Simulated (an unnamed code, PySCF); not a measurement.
Spin gap: B3LYP/LANL2DZ with its ECPs against PBE0 for 6 heavier d-metal (4d or 5d) species (kcal/mol; each level at its own relaxed geometries; PySCF for B3LYP/LANL2DZ with its ECPs; the unnamed code for the rest; where no basis is named, def2-TZVP with def2 ECPs; DFT functionals carry a dispersion term only where D3 is named; B3LYP without a tag has the VWN-RPA local term).

| species | quantity | B3LYP/LANL2DZ with its ECPs | PBE | PBE0 | B3LYP/LANL2DZ with its ECPs − PBE0 |
|---|---|---|---|---|---|
| [TaO]+ | quintet above triplet | 76.8 | 86.7 | 77.2 | -0.4 |
| PdH2 | triplet above singlet | 36.1 | 37.6 | 35.3 | +0.8 |
| RhH3 | triplet above singlet | 35.3 | 35.3 | 31.0 | +4.3 |
| ReH4 | quartet above doublet | 7.0 | 5.6 | 2.1 | +5.0 |
| OW | quintet above triplet | 17.9 | 14.6 | 10.9 | +7.1 |
| ReN | quintet above triplet | 28.4 | 25.6 | 20.7 | +7.6 |

Over these rows B3LYP/LANL2DZ with its ECPs lies above PBE0 in 5 and below it in 1. Mean signed difference +4.06 kcal/mol (median +4.65), mean absolute 4.19 kcal/mol. Range: -0.4 ([TaO]+) to +7.6 (ReN); nearest: [TaO]+.

Energies are electronic, between relaxed structures, without zero-point terms. PBE0 is itself an approximate functional, so these are differences between two approximations. How the rows were picked: each rests on the lowest structure that PBE0 found for a species, and only if it has the bonds drawn (isomer and cluster sets apart). 26 such values of this class stand on points that pass the checks (modes over 15 cm⁻¹, clear bonding, no singlet with degenerate open orbitals and, where defined, T1 under 0.022 for singlets or 0.03 for open shells and <S²> within 0.1 of the pure value); species with a large T1 in CCSD(T) are not taken. For 6 of them B3LYP/LANL2DZ with its ECPs reaches like points (same bonds, angles within 12°, torsions within 30°, angle sums at three-coordinate atoms within 8°; open shells and d metals also within 0.045 Å and 12 % in the top mode, and no diatomic both longer by over 0.015 Å and stiffer by over 3 % at one level) that pass too; the other 20 are left out, so the spread may be understated. All of them are shown. Differences are taken before rounding.

Spin–orbit coupling is left out, which matters for heavy atoms.
